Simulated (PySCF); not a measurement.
C₂H₇ClO₂Si, SMILES OCC[Si@H](O)Cl. Atoms are numbered in the order given.

```xyz
13

O     -2.2568     0.4077    -0.2589
C     -2.0742    -0.8899     0.2907
C     -0.6366    -1.1237     0.7689
Si     0.6200    -0.3597    -0.4050
O      2.0716    -1.1309    -0.0786
Cl     0.8170     1.6864     0.0487
H     -1.9460     1.0585     0.3998
H     -2.3151    -1.5957    -0.5319
H     -2.8016    -1.1013     1.1123
H     -0.4600    -0.6581     1.7638
H     -0.4116    -2.2053     0.8878
H      0.2731    -0.4501    -1.8596
H      2.8382    -0.8138    -0.5874
```

Coordinates come from a PBE-D3(BJ)/def2-SVP optimisation. The structure was generated by enumeration; whether it is a known compound was not checked. One conformer was computed; it need not be the lowest.

Level of theory: PBE/def2-TZVP (PySCF).

ESP charges are fitted to the potential on shells at 1.4 to 2.0 van der Waals radii. Atomic charges (e):

| atom | Mulliken | Löwdin | ESP fit | IAO | meta-Löwdin |
|---|---|---|---|---|---|
| O1 | -0.40 | ___ | -0.55 | -0.53 | -0.51 |
| C2 | -0.04 | ___ | 0.04 | -0.05 | 0.00 |
| C3 | -0.35 | -0.40 | -0.26 | -0.59 | -0.48 |
| Si4 | 0.49 | ___ | 0.43 | 1.10 | 0.97 |
| O5 | -0.48 | -0.12 | -0.59 | -0.76 | -0.72 |
| Cl6 | -0.26 | ___ | -0.21 | -0.34 | -0.32 |
| H7 | 0.30 | ___ | 0.39 | 0.35 | 0.33 |
| H8 | 0.11 | 0.13 | 0.12 | 0.15 | 0.12 |
| H9 | 0.11 | 0.12 | 0.04 | 0.13 | 0.10 |
| H10 | 0.13 | 0.15 | 0.11 | 0.16 | 0.13 |
| H11 | 0.13 | 0.16 | 0.12 | 0.17 | 0.14 |
| H12 | -0.03 | -0.03 | -0.05 | -0.14 | -0.10 |
| H13 | 0.31 | 0.18 | 0.41 | 0.37 | 0.35 |

Task: What belongs in the gaps? (The exact figures need the calculation; the answer reports its results.)

Result: 
- O1, Löwdin: -0.02
- C2, Löwdin: -0.39
- Si4, Löwdin: -0.14
- Cl6, Löwdin: 0.18
- H7, Löwdin: 0.17

Computed Mayer and Wiberg (Löwdin basis) orders of the bonds:
```json
[
 {"bond": "O1–C2", "Mayer": "1.04", "Wiberg": "1.59"},
 {"bond": "C2–C3", "Mayer": "1.00", "Wiberg": "1.28"},
 {"bond": "C3–Si4", "Mayer": "0.98", "Wiberg": "1.11"},
 {"bond": "Si4–O5", "Mayer": "1.25", "Wiberg": "1.69"},
 {"bond": "Si4–Cl6", "Mayer": "1.09", "Wiberg": "1.72"},
 {"bond": "O1–H7", "Mayer": "0.88", "Wiberg": "1.01"},
 {"bond": "C2–H8", "Mayer": "0.95", "Wiberg": "0.87"},
 {"bond": "C2–H9", "Mayer": "0.95", "Wiberg": "0.88"},
 {"bond": "C3–H10", "Mayer": "0.93", "Wiberg": "0.83"},
 {"bond": "C3–H11", "Mayer": "0.92", "Wiberg": "0.83"},
 {"bond": "Si4–H12", "Mayer": "0.91", "Wiberg": "0.90"},
 {"bond": "O5–H13", "Mayer": "0.88", "Wiberg": "1.01"}
]
```
